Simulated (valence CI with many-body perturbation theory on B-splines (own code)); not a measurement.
E1 transitions of Rf LXXI

Level of theory: valence CI with perturbative core correlation (CI+MBPT): six valence electrons over a frozen Dirac-Fock core [Ar] 3d10, a basis of 9 s, 9 p, 8 d, 6 f, 3 g, 1 h functions for each j, with the one-electron correlation potential Σ1, the two-electron term Σ2, the three-electron term Σ3, Breit, model QED; selected CI, second order for the rest, scaled by the run's own slope (own B-spline code, finite nucleus).

No measured spectrum was set against this ion. As an estimate, large intervals hold to a few tenths of a per cent, small ones and those within an open d or f shell to about a per cent. Among the levels kept, up to 680 cm⁻¹ of a level comes from second order outside the variational space, and about a tenth of that is noise between levels of different J, which matters for small intervals.

Lines 1 to 50 of 154 in falling wavelength, among levels below 66.977 Ry, chosen from the strongest by gf and those to the six lowest levels. Wavelengths and rates use the calculated energies. Electric multipoles are in the length gauge with retardation, E1 and E2 with the static RPA response of the core. Weak lines are less certain than strong ones. Lines between different terms over intervals too small for the method are left out, as are lines whose strength nearly cancels. The highest levels of a list are the least certain.

Levels are named by their leading jj configuration (3d3/2^4 stands for four electrons in 3d with j = 3/2), which in mixed levels can hold well under half, so a name can repeat and another be missing. Letters in brackets count levels of one name in rising energy.

```tsv
λ vac (nm)	Upper	Lower	A (s⁻¹)	log gf	Branch %
17.82	(4s 4p1/2^2 4p3/2^3) J=2	(4s^2 4p1/2^2 4p3/2 4f7/2) J=3	3.00e+06	-4.15	0.0
12.05	(4s 4p1/2^2 4p3/2^3) J=2	(4s^2 4p1/2^2 4p3/2 4f5/2) J=1	8.76e+06	-4.02	0.0
11.78	(4s 4p1/2^2 4p3/2^3) J=2	(4s^2 4p1/2^2 4p3/2 4f5/2) J=2	5.22e+07	-3.27	0.0
11.18	(4s 4p1/2^2 4p3/2^3) J=2	(4s^2 4p1/2^2 4p3/2 4f5/2) J=3	2.69e+06	-4.60	0.0
10.12	(4s^2 4p1/2^2 4d3/2^2) J=2	(4s^2 4p1/2^2 4p3/2 4d5/2) J=1	2.36e+07	-3.74	0.0
10.09	(4s 4p1/2^2 4p3/2^3) J=1	(4s^2 4p1/2^2 4p3/2 4f5/2) J=1	2.74e+07	-3.90	0.0
9.894	(4s 4p1/2^2 4p3/2^3) J=1	(4s^2 4p1/2^2 4p3/2 4f5/2) J=2	2.33e+08	-2.99	0.0
9.603	(4s^2 4p1/2^2 4d3/2^2) J=2	(4s^2 4p1/2^2 4p3/2 4d5/2) J=3	3.39e+07	-3.63	0.0
9.436	(4s 4p1/2^2 4p3/2^3) J=2	(4s^2 4p1/2^2 4d3/2 4d5/2) J=2	6.89e+06	-4.34	0.0
8.835	(4s^2 4p1/2 4p3/2^2 4d3/2) J=3 [a]	(4s^2 4p1/2^2 4p3/2 4f7/2) J=3	3.20e+06	-4.58	0.0
8.662	(4s^2 4p1/2 4p3/2^2 4d3/2) J=2 [b]	(4s^2 4p1/2^2 4p3/2 4f7/2) J=2	4.78e+06	-4.57	0.0
8.554	(4s^2 4p1/2^2 4d3/2^2) J=2	(4s^2 4p1/2^2 4p3/2 4d5/2) J=2	6.05e+06	-4.48	0.0
8.187	(4s 4p1/2^2 4p3/2^3) J=1	(4s^2 4p1/2^2 4d3/2 4d5/2) J=2	4.26e+07	-3.89	0.0
7.409	(4s^2 4p1/2 4p3/2^2 4d3/2) J=2 [a]	(4s^2 4p1/2^2 4p3/2 4f5/2) J=1	6.80e+07	-3.55	0.3
7.401	(4s^2 4p1/2 4p3/2^2 4d3/2) J=3 [a]	(4s^2 4p1/2^2 4p3/2 4f5/2) J=4	5.99e+06	-4.46	0.0
7.391	(4s^2 4p1/2 4p3/2^2 4d3/2) J=1 [a]	(4s^2 4p1/2^2 4p3/2 4f5/2) J=1	1.11e+07	-4.56	0.0
7.305	(4s^2 4p1/2 4p3/2^2 4d3/2) J=2 [a]	(4s^2 4p1/2^2 4p3/2 4f5/2) J=2	3.07e+07	-3.91	0.1
7.287	(4s^2 4p1/2 4p3/2^2 4d3/2) J=1 [a]	(4s^2 4p1/2^2 4p3/2 4f5/2) J=2	7.78e+07	-3.73	0.0
7.179	(4s^2 4p1/2 4p3/2^2 4d3/2) J=4	(4s^2 4p1/2^2 4p3/2 4f5/2) J=4	2.00e+08	-2.86	15.1
7.069	(4s^2 4p1/2 4p3/2^2 4d3/2) J=2 [a]	(4s^2 4p1/2^2 4p3/2 4f5/2) J=3	1.29e+07	-4.32	0.0
7.043	(4s^2 4p1/2 4p3/2^2 4d3/2) J=3 [a]	(4s^2 4p1/2^2 4p3/2 4f5/2) J=2	2.03e+08	-2.98	0.1
6.824	(4s^2 4p1/2 4p3/2^2 4d3/2) J=3 [a]	(4s^2 4p1/2^2 4p3/2 4f5/2) J=3	4.99e+06	-4.61	0.0
6.634	(4s^2 4p1/2 4p3/2^2 4d3/2) J=4	(4s^2 4p1/2^2 4p3/2 4f5/2) J=3	3.77e+08	-2.65	28.5
6.591	(4s 4p1/2^2 4p3/2^3) J=2	(4s^2 4p1/2 4p3/2^3) J=2	3.21e+10	-0.98	0.5
6.564	(4s^2 4p1/2 4p3/2^2 4d3/2) J=2 [b]	(4s^2 4p1/2^2 4p3/2 4f5/2) J=1	1.53e+08	-3.31	0.0
6.482	(4s^2 4p1/2 4p3/2^2 4d3/2) J=2 [b]	(4s^2 4p1/2^2 4p3/2 4f5/2) J=2	2.01e+08	-3.20	0.0
6.380	(4s 4p1/2^2 4p3/2^3) J=2	(4s^2 4p1/2 4p3/2^3) J=1	4.17e+10	-0.90	0.7
6.330	(4s^2 4p1/2 4p3/2^2 4d3/2) J=2 [a]	(4s^2 4p1/2^2 4d3/2 4d5/2) J=2	1.40e+07	-4.38	0.1
6.317	(4s^2 4p1/2 4p3/2^2 4d3/2) J=1 [a]	(4s^2 4p1/2^2 4d3/2 4d5/2) J=2	2.94e+07	-4.28	0.0
6.296	(4s^2 4p1/2 4p3/2^2 4d3/2) J=2 [b]	(4s^2 4p1/2^2 4p3/2 4f5/2) J=3	1.40e+07	-4.38	0.0
6.133	(4s^2 4p1/2 4p3/2^2 4d3/2) J=3 [a]	(4s^2 4p1/2^2 4d3/2 4d5/2) J=2	2.08e+07	-4.08	0.0
6.050	(4s^2 4p1/2 4p3/2^2 4d3/2) J=2 [c]	(4s^2 4p1/2^2 4p3/2 4f5/2) J=1	1.40e+08	-3.42	0.0
5.981	(4s^2 4p1/2 4p3/2^2 4d3/2) J=2 [c]	(4s^2 4p1/2^2 4p3/2 4f5/2) J=2	1.28e+07	-4.46	0.0
5.956	(4s 4p1/2^2 4p3/2^3) J=1	(4s^2 4p1/2 4p3/2^3) J=2	1.02e+11	-0.79	0.9
5.905	(4s^2 4p1/2 4p3/2^2 4d3/2) J=3 [b]	(4s^2 4p1/2^2 4p3/2 4f5/2) J=3	8.62e+07	-3.50	0.0
5.893	(4s^2 4p1/2 4p3/2^2 4d3/2) J=1 [b]	(4s^2 4p1/2^2 4p3/2 4f5/2) J=2	2.85e+07	-4.35	0.0
5.875	(4s^2 4p1/2 4p3/2^2 4d3/2) J=4	(4s^2 4p1/2^2 4d3/2 4d5/2) J=4	4.78e+07	-3.65	3.6
5.822	(4s^2 4p1/2 4p3/2^2 4d3/2) J=2 [c]	(4s^2 4p1/2^2 4p3/2 4f5/2) J=3	5.78e+07	-3.83	0.0
5.787	(4s^2 4p1/2 4p3/2^2 4d3/2) J=4	(4s^2 4p1/2^2 4d3/2 4d5/2) J=3	3.67e+07	-3.78	2.8
5.783	(4s 4p1/2^2 4p3/2^3) J=1	(4s^2 4p1/2 4p3/2^3) J=1	2.09e+10	-1.50	0.2
5.703	(4s^2 4p1/2 4p3/2^2 4d3/2) J=2 [b]	(4s^2 4p1/2^2 4d3/2 4d5/2) J=2	1.36e+07	-4.48	0.0
4.909	(4s^2 4p1/2 4p3/2^2 4d3/2) J=2 [a]	(4s^2 4p1/2 4p3/2^3) J=2	1.32e+10	-1.62	50.9
4.901	(4s^2 4p1/2 4p3/2^2 4d3/2) J=1 [a]	(4s^2 4p1/2 4p3/2^3) J=2	4.38e+10	-1.32	4.0
4.900	(4s^2 4p1/2^2 4d3/2 4d5/2) J=3	(4s^2 4p1/2^2 4p3/2 4d5/2) J=3	9.27e+09	-1.63	1.0
4.895	(4s^2 4p1/2^2 4d3/2 4d5/2) J=2	(4s^2 4p1/2^2 4p3/2 4d5/2) J=1	1.45e+10	-1.59	1.2
4.839	(4s^2 4p1/2^2 4d3/2 4d5/2) J=4	(4s^2 4p1/2^2 4p3/2 4d5/2) J=3	5.69e+09	-1.75	1.4
4.806	(4s^2 4p1/2^2 4d3/2 4d5/2) J=1	(4s^2 4p1/2^2 4p3/2 4d5/2) J=1	1.35e+10	-1.85	0.9
4.798	(4s^2 4p1/2^2 4p3/2 4d3/2) J=1	(4s^2 4p1/2^2 4p3/2^2) J=0	2.93e+10	-1.52	29.0
4.791	(4s^2 4p1/2 4p3/2^2 4d3/2) J=2 [a]	(4s^2 4p1/2 4p3/2^3) J=1	5.20e+09	-2.05	20.0
4.789	(4s^2 4p1/2 4p3/2^2 4d3/2) J=3 [a]	(4s^2 4p1/2 4p3/2^3) J=2	1.83e+10	-1.36	6.8
```

Cost: the calculation behind this needed 9.8 min on one thread of Intel Xeon at 2.3 GHz. The host was shared with other jobs.
